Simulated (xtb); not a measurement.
The xtb input:
```
$ xtb mol.xyz --gfn 2 --chrg 1 --opt vtight --json

# file mol.xyz
3

B     -0.01999693     0.00755284     0.01180790
H     -1.13889026     0.02952667     0.04524123
H      1.19237799     0.01890427     0.00581861
```

Question: What does this run give for the total energy at the end of the optimisation, HOMO-LUMO gap?

Answer: 
The total energy at the end of the optimisation is -1.6260 Eh and the HOMO-LUMO gap comes out as 3.07 eV.
